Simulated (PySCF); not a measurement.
Computed properties of Al(Cl)2(OH)(NH3) (AlCl2H4NO), SMILES N.[Al]([OH])([Cl])[Cl] (of its parts, which are bonded in the computed structure), neutral, multiplicity 1

Al(Cl)2(OH)(NH3) (AlCl2H4NO), SMILES N.[OH][Al]([Cl])[Cl] (of its parts, which are bonded in the computed structure), neutral, multiplicity 1. Coordinates come from a r2SCAN-D4/def2-SVP optimisation. The structure was generated by enumeration; whether it is a known compound was not checked. The values are those of a single conformer. All values are computed for the isolated molecule unless a solvent is named; none is compared with measurement here.

**Structure.** The optimised structure has Cs symmetry. All 21 harmonic modes at r2SCAN-D4/def2-SVP (PySCF) are real, so it is a minimum.

**Vibrations.** The strongest infrared lines (harmonic, unscaled, degenerate partners summed) lie at 1209 cm⁻¹ (250 km/mol, H 82 %, N 18 %), 605 cm⁻¹ (193 km/mol, H 74 %, O 16 %, Al 8 %), 682 cm⁻¹ (155 km/mol, H 61 %, Al 23 %, N 13 %). The softest mode is at 123 cm⁻¹ and the zero-point energy is 35.0 kcal/mol.

**Electronic structure.** B3LYP/def2-TZVP (PySCF) places the frontier levels at -7.90 and -0.65 eV, a gap of 7.25 eV, and gives a dipole moment of 5.05 D and a mean polarisability of 58.6 bohr³. PBE/def2-TZVP (PySCF) at the same geometry gives -6.68 and -1.12 eV, so its gap is 1.69 eV narrower. An orbital gap is neither the optical nor the fundamental gap.

**Excitations.** TDA-ωB97X/def2-SVPD (PySCF) has S1 at 7.54 eV (165 nm, f = 0.005, weak); the most intense of the 10 singlets computed lies at 8.35 eV (f = 0.20). T1 (TDA) is at 7.32 eV, 0.22 eV under S1. TDA-PBE/def2-SVPD (PySCF) puts S1 at 5.43 eV. No vertical singlet excitation falls in the visible range (under 3.1 eV).

**NMR.** GIAO shifts at PBE0/pcSseg-1 (PySCF) (non-relativistic, atoms alike by connectivity averaged): ¹H from 1.7 to 2.5 ppm against TMS. Without spin–orbit terms, shifts of atoms bonded to Cl or Br come out too high.
